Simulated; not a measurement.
Computed with an electronic-structure code on PBE0-D4/def2-TZVP structures; ΔE is electronic, products minus reactants. CBS: MP2 limit from def2 TZ/QZ plus the TZ coupled-cluster correction, frozen cores. This one scheme is used for every species, atoms too. Functionals use def2-TZVPP. No spin–orbit coupling; open shells (•) take unrestricted orbitals. Spin–orbit coupling would lower the free atoms: a little for C. Scalar relativity is left out up to krypton. One conformer a species, not always the lowest.

`[CH3][Zn][NH2]` → C• + 5 H• + N• + Zn (atom)  (atomization)

`[CH3][Zn][NH2]`:

Cartesian coordinates in Å:
```
C 0.093 1.622 0.104
Zn -0.040 -0.296 -0.037
N -0.259 -2.091 -0.255
H 0.504 2.048 -0.814
H 0.742 1.912 0.933
H -0.891 2.068 0.269
H -0.616 -2.641 0.513
H 0.466 -2.623 -0.713
```

```json
{"level": "B2PLYP", "ΔE (kcal/mol)": "589.7"}
{"level": "PBE-QIDH", "ΔE (kcal/mol)": "591.7"}
{"level": "CCSD(T)/def2-SVP", "ΔE (kcal/mol)": "553.5"}
{"level": "MP2/CBS(def2)", "ΔE (kcal/mol)": "604.3"}
```

(1) What does CCSD(T)/CBS give? (Estimate.)

Largest T1 diagnostic among the species: 0.017.

Answers

(1) The calculation gave: +596.3 kcal/mol. The listed levels differ from it by -6.6, -4.6, -42.8, 8.0 kcal/mol.

At CCSD(T), def2-SVP lies −42.8 kcal/mol from the extrapolated value and def2-TZVPP −16.7 kcal/mol: correlation converges slowly with the basis, and small sets miss more of it in the bonded molecule than in its fragments. The D4 term adds +3.6 kcal/mol with B3LYP and +1.9 kcal/mol with PBE0; it sums over pairs of atoms, weighted by their polarisabilities, and B3LYP, whose exchange is more repulsive, gets the larger term.

B3LYP here is the variant with VWN-RPA as its local correlation; programs differ in this.

For atomizations the MP2-based limit and the directly extrapolated one differ by several kJ/mol either way, and by 10 to 25 for some Ge, Se and Sn compounds, so smaller differences from it don't rank the levels.

Wall times of runs on species here (8 atoms): PBE0-D4/def2-TZVPP single point, 1.3 s; PBE0-D4/def2-TZVP relaxation, 10 s; PBE0-D4/def2-TZVP vibrational analysis, 43 s. They ran on 4 threads of Arm Neoverse V2. The hosts were shared with other jobs. The program was a development build.
